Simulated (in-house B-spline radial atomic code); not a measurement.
Ionisation energies along the 2-electron series, configuration 1s2, as differences of self-consistent energies. NIST's values go from ground level to ground level; the uncertainty of those that are theory runs from under 0.1 % in few-electron ions to several per cent in heavy many-electron ones. Computed with a B-spline radial code for spherical atoms: non-relativistic Hartree-Fock, average of the configuration, point nuclei.

This level leaves out relativity, spin-orbit splitting included, which matters for heavy ions.

```json
{"ion": "Po82+", "configuration after": "1s1", "ionisation energy (eV)": "94576.2", "IE/(q+1)² (eV)": "13.729", "-ε less Coulomb ΔSCF (eV)": "1.5106", "tabulated value (eV)": "105064.3", "tabulated kind": "tabulated theory", "computed minus tabulated (eV)": "-10488"}
{"ion": "At83+", "configuration after": "1s1", "ionisation energy (eV)": "96858.5", "IE/(q+1)² (eV)": "13.727", "-ε less Coulomb ΔSCF (eV)": "1.5106", "tabulated value (eV)": "107930", "tabulated kind": "tabulated theory", "computed minus tabulated (eV)": "-11071"}
{"ion": "Rn84+", "configuration after": "1s1", "ionisation energy (eV)": "99168.1", "IE/(q+1)² (eV)": "13.726", "-ε less Coulomb ΔSCF (eV)": "1.5106", "tabulated value (eV)": "110846.3", "tabulated kind": "tabulated theory", "computed minus tabulated (eV)": "-11678"}
{"ion": "Fr85+", "configuration after": "1s1", "ionisation energy (eV)": "101504.9", "IE/(q+1)² (eV)": "13.724", "-ε less Coulomb ΔSCF (eV)": "1.5106", "tabulated value (eV)": "113821.9", "tabulated kind": "tabulated theory", "computed minus tabulated (eV)": "-12317"}
{"ion": "Ra86+", "configuration after": "1s1", "ionisation energy (eV)": "103868.9", "IE/(q+1)² (eV)": "13.723", "-ε less Coulomb ΔSCF (eV)": "1.5106", "tabulated value (eV)": "116853.5", "tabulated kind": "tabulated theory", "computed minus tabulated (eV)": "-12985"}
{"ion": "Ac87+", "configuration after": "1s1", "ionisation energy (eV)": "106260.1", "IE/(q+1)² (eV)": "13.722", "-ε less Coulomb ΔSCF (eV)": "1.5106", "tabulated value (eV)": "119945.7", "tabulated kind": "tabulated theory", "computed minus tabulated (eV)": "-13686"}
{"ion": "Th88+", "configuration after": "1s1", "ionisation energy (eV)": "108678.5", "IE/(q+1)² (eV)": "13.72", "-ε less Coulomb ΔSCF (eV)": "1.5106", "tabulated value (eV)": "123091", "tabulated kind": "tabulated theory", "computed minus tabulated (eV)": "-14413"}
{"ion": "Pa89+", "configuration after": "1s1", "ionisation energy (eV)": "111124.1", "IE/(q+1)² (eV)": "13.719", "-ε less Coulomb ΔSCF (eV)": "1.5106", "tabulated value (eV)": "126304.8", "tabulated kind": "tabulated theory", "computed minus tabulated (eV)": "-15181"}
{"ion": "U90+", "configuration after": "1s1", "ionisation energy (eV)": "113596.9", "IE/(q+1)² (eV)": "13.718", "-ε less Coulomb ΔSCF (eV)": "1.5106", "tabulated value (eV)": "129569.9", "tabulated kind": "tabulated theory", "computed minus tabulated (eV)": "-15973"}
{"ion": "Np91+", "configuration after": "1s1", "ionisation energy (eV)": "116097.0", "IE/(q+1)² (eV)": "13.717", "-ε less Coulomb ΔSCF (eV)": "1.5106", "tabulated value (eV)": "132911", "tabulated kind": "tabulated theory", "computed minus tabulated (eV)": "-16814"}
{"ion": "Pu92+", "configuration after": "1s1", "ionisation energy (eV)": "118624.3", "IE/(q+1)² (eV)": "13.715", "-ε less Coulomb ΔSCF (eV)": "1.5106", "tabulated value (eV)": "136305.1", "tabulated kind": "tabulated theory", "computed minus tabulated (eV)": "-17681"}
{"ion": "Am93+", "configuration after": "1s1", "ionisation energy (eV)": "121178.7", "IE/(q+1)² (eV)": "13.714", "-ε less Coulomb ΔSCF (eV)": "1.5106", "tabulated value (eV)": "139769.5", "tabulated kind": "tabulated theory", "computed minus tabulated (eV)": "-18591"}
{"ion": "Cm94+", "configuration after": "1s1", "ionisation energy (eV)": "123760.4", "IE/(q+1)² (eV)": "13.713", "-ε less Coulomb ΔSCF (eV)": "1.5106", "tabulated value (eV)": "143311", "tabulated kind": "tabulated theory", "computed minus tabulated (eV)": "-19551"}
{"ion": "Bk95+", "configuration after": "1s1", "ionisation energy (eV)": "126369.3", "IE/(q+1)² (eV)": "13.712", "-ε less Coulomb ΔSCF (eV)": "1.5106", "tabulated value (eV)": "146917", "tabulated kind": "tabulated theory", "computed minus tabulated (eV)": "-20548"}
```

Cost: 28 timed runs behind this took 0.01 to 0.05 s of wall time each (median 0.02 s), on one thread (processor not recorded).
